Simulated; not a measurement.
Values are calculated unless marked as measured or tabulated.
Cf II, configuration [Rn] 5f9 6d1 7s1 (not the ground configuration).

Code: a radial shooting solver on a logarithmic mesh with Libxc functionals. Model: scalar-relativistic Kohn-Sham, PBE, spin-unpolarised, spherical densities, finite nucleus; Fermi nuclear charge, rms radius 5.84 fm (estimated from 0.836 A^(1/3) + 0.57 fm).

Energy parts (hartree):
part                       energy
total                 -32912.4989
kinetic                39783.9608
electron-nucleus      -84269.3239
Hartree                12102.2533
exchange-correlation    -529.3892

Orbitals (lengths in bohr, moments of r in powers of bohr; <r^-3> diverges for s and p1/2):
orbital  occ.  eigenvalue (hartree)      <r>  <r^-3>
1s          2             -4979.455  0.01240       -
2s          2             -954.7286  0.05199       -
2p          6             -774.6671  0.04935   62450
3s          2             -246.1937   0.1343       -
3p          6             -196.9264   0.1400   15530
3d         10             -158.1935   0.1278    1622
4s          2             -65.28932   0.2889       -
4p          6             -49.23278   0.3140    4223
4d         10             -34.48515   0.3247   407.2
4f         14             -19.38259   0.3156   93.38
5s          2             -15.19441   0.5893       -
5p          6             -10.07920   0.6666    1072
5d         10              -5.08193   0.7714   86.49
5f          9              -0.54770    1.142   10.19
6s          2              -2.44327    1.291       -
6p          6              -1.23816    1.623   166.1
6d          1              -0.28412    2.789   5.109
7s          1              -0.37335    3.450       -

The highest occupied level is 6d at -7.731 eV. Summed over all electrons, <r^2> = 73.07 bohr^2, which gives a Langevin (diamagnetic) susceptibility term of -57.9 x 10^-6 cm^3/mol.

Cost: the run behind this needed 0.26 s on one thread (processor not recorded).
